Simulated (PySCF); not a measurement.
Someone meant to run CASSCF(4,6)/STO-3G run with PySCF on H$_{2}$Cl$_{3}$InS (SMILES S.[Cl][In]([Cl])[Cl]), singlet, geometry from GFN2-xTB (such geometries of metal compounds can be far from the true shape) (all electrons, no relativity).

Input for PySCF:
```python
from pyscf import gto, scf, mcscf
import numpy

mol = gto.Mole()
mol.atom = '''
    In    0.244875    0.176566   -0.017773
    Cl    1.589619   -0.849029   -1.578510
    Cl    0.581458   -0.368626    2.215595
    Cl   -0.703329    2.227762   -0.466984
    S    -2.059570   -1.418778   -0.213350
    H    -1.453663   -2.339989    0.537769
    H    -2.543819   -0.783136    0.854995
'''
mol.basis = 'sto-3g'
mol.charge = 0
mol.spin = 0
mol.verbose = 4
mol.build()

mf = scf.RHF(mol)
mf.kernel()
mc = mcscf.CASSCF(mf, 4, 6)
mc.fix_spin_(ss=0.0)
mc.kernel()
occ = numpy.linalg.eigvalsh(mc.fcisolver.make_rdm1(mc.ci, mc.ncas, mc.nelecas))[::-1]
ss = mc.fcisolver.spin_square(mc.ci, mc.ncas, mc.nelecas)[0]
print('natural occupations', occ.round(4), ' <S^2>', round(ss, 4))
```

It wrote (shortened):

```
PySCF version 2.14.0

[INPUT] verbose = 4
[INPUT] num. atoms = 7
[INPUT] num. electrons = 118
[INPUT] charge = 0
[INPUT] spin (= nelec alpha-beta = 2S) = 0
[INPUT] symmetry False subgroup None
[INPUT] Mole.unit = angstrom
[INPUT] Symbol           X                Y                Z      unit          X                Y                Z       unit  Magmom
[...]
nuclear repulsion = 991.469453172974
number of shells = 33
number of NR pGTOs = 195
number of NR cGTOs = 65
basis = sto-3g
ecp = {}

******** <class 'pyscf.scf.hf.RHF'> ********
method = RHF
initial guess = minao
damping factor = 0
level_shift factor = 0
DIIS = <class 'pyscf.scf.diis.CDIIS'>
diis_start_cycle = 1
diis_space = 8
diis_damp = 0
SCF conv_tol = 1e-09
SCF conv_tol_grad = None
SCF max_cycles = 50
direct_scf = True
direct_scf_tol = 1e-13
Set gradient conv threshold to 3.16228e-05
Initial guess from minao.
init E= -7424.48407256806
[...]
cycle= 1 E= -7441.15562424201  delta_E= -16.7  |g|= 0.38  |ddm|=  3.2
[...]
cycle= 2 E= -7441.24358228892  delta_E= -0.088  |g|= 0.0914  |ddm|= 0.995
[...]
cycle= 3 E= -7441.25005150577  delta_E= -0.00647  |g|= 0.0186  |ddm|= 0.276
[...]
cycle= 4 E= -7441.25038340347  delta_E= -0.000332  |g|= 0.004  |ddm|= 0.0708
[...]
cycle= 5 E= -7441.25039807106  delta_E= -1.47e-05  |g|= 0.000634  |ddm|= 0.0163
[...]
cycle= 6 E= -7441.25039849205  delta_E= -4.21e-07  |g|= 0.000115  |ddm|= 0.00268
[...]
cycle= 7 E= -7441.25039850685  delta_E= -1.48e-08  |g|= 1.62e-05  |ddm|= 0.000567
[...]
cycle= 8 E= -7441.25039850713  delta_E= -2.84e-10  |g|= 2.3e-06  |ddm|= 7.73e-05
[...]
Extra cycle  E= -7441.25039850717  delta_E= -3.64e-11  |g|= 8.74e-07  |ddm|= 7.14e-06
converged SCF energy = -7441.25039850717

******** <class 'pyscf.mcscf.mc1step.CASSCF'> ********
CAS (3e+3e, 4o), ncore = 56, nvir = 5
max_cycle_macro = 50
max_cycle_micro = 4
conv_tol = 1e-07
conv_tol_grad = None
orbital rotation max_stepsize = 0.02
orbital rotation threshold for CI restart = 0.01
augmented hessian ah_max_cycle = 30
augmented hessian ah_conv_tol = 1e-12
augmented hessian ah_linear dependence = 1e-14
augmented hessian ah_level shift = 1e-08
augmented hessian ah_start_tol = 2.5
augmented hessian ah_start_cycle = 3
augmented hessian ah_grad_trust_region = 3
kf_trust_region = 3
kf_interval = 4
ci_response_space = 4
ci_grad_trust_region = 3
with_dep4 0
natorb = False
canonicalization = True
sorting_mo_energy = False
ao2mo_level = 2
internal_rotation = False
[...]
CASCI E = -7441.25075249681  S^2 = 0.0000000
[...]
macro iter  25 (  7 JK    2 micro), CASSCF E = -7441.25606649475  dE = -1.23833161e-06  S^2 = 0.0000000
               |grad[o]|=4.64e-05  |grad[c]|=0.0141  |ddm|=0.000853  |maxRot[o]|=0.068
macro iter  26 (  7 JK    2 micro), CASSCF E = -7441.25606808316  dE = -1.58841340e-06  S^2 = 0.0000000
               |grad[o]|=0.000101  |grad[c]|=0.0147  |ddm|=0.00098  |maxRot[o]|=0.069
macro iter  27 (  7 JK    2 micro), CASSCF E = -7441.25607004990  dE = -1.96673682e-06  S^2 = 0.0000000
               |grad[o]|=7.62e-05  |grad[c]|=0.0152  |ddm|=0.000857  |maxRot[o]|=0.0674
macro iter  28 (  7 JK    2 micro), CASSCF E = -7441.25607240883  dE = -2.35892912e-06  S^2 = 0.0000000
               |grad[o]|=0.000111  |grad[c]|=0.0133  |ddm|=0.000981  |maxRot[o]|=0.0696
macro iter  29 (  7 JK    2 micro), CASSCF E = -7441.25607482706  dE = -2.41823636e-06  S^2 = 0.0000000
               |grad[o]|=0.000116  |grad[c]|=0.0122  |ddm|=0.00154  |maxRot[o]|=0.0696
macro iter  30 (  7 JK    2 micro), CASSCF E = -7441.25607699683  dE = -2.16976332e-06  S^2 = 0.0000000
               |grad[o]|=0.00013  |grad[c]|=0.0101  |ddm|=0.00226  |maxRot[o]|=0.0696
macro iter  31 (  7 JK    2 micro), CASSCF E = -7441.25607861868  dE = -1.62185552e-06  S^2 = 0.0000000
               |grad[o]|=0.000138  |grad[c]|=0.00785  |ddm|=0.00284  |maxRot[o]|=0.0697
macro iter  32 (  7 JK    2 micro), CASSCF E = -7441.25607945682  dE = -8.38134838e-07  S^2 = 0.0000000
               |grad[o]|=0.000111  |grad[c]|=0.0057  |ddm|=0.00257  |maxRot[o]|=0.0692
macro iter  33 (  7 JK    2 micro), CASSCF E = -7441.25607980108  dE = -3.44262844e-07  S^2 = 0.0000000
               |grad[o]|=8.12e-05  |grad[c]|=0.00264  |ddm|=0.00113  |maxRot[o]|=0.0483
macro iter  34 (  7 JK    2 micro), CASSCF E = -7441.25608001230  dE = -2.11216502e-07  S^2 = 0.0000000
               |grad[o]|=5.6e-05  |grad[c]|=0.000818  |ddm|=0.000732  |maxRot[o]|=0.0255
macro iter  35 (  4 JK    1 micro), CASSCF E = -7441.25608003786  dE = -2.55658961e-08  S^2 = 0.0000000
               |grad[o]|=5.45e-05  |grad[c]|=9.32e-05  |ddm|=3.38e-05  |maxRot[o]|=0.00849
1-step CASSCF converged in  35 macro (290 JK  77 micro) steps
CASSCF canonicalization
Density matrix diagonal elements [1.99970935 1.99169404 1.99772875 0.01086786]
CASSCF energy = -7441.25608003786
CASCI E = -7441.25608003786  E(CI) = -8.07426447797206  S^2 = 0.0000000
natural occupations [1.9998 1.9997 1.9899 0.0106]  <S^2> 0.0
```

Why isn't this the intended calculation, and what should change?

The numbers of orbitals and electrons are swapped; PySCF takes orbitals first. The run ends without an error, but with the wrong result: -7441.25608 Eh against -7441.26135 Eh for the correct input (3.31 kcal/mol). Mend: CASSCF(mf, 6, 4).
```diff
 mf.kernel()
-mc = mcscf.CASSCF(mf, 4, 6)
+mc = mcscf.CASSCF(mf, 6, 4)
 mc.fix_spin_(ss=0.0)
```
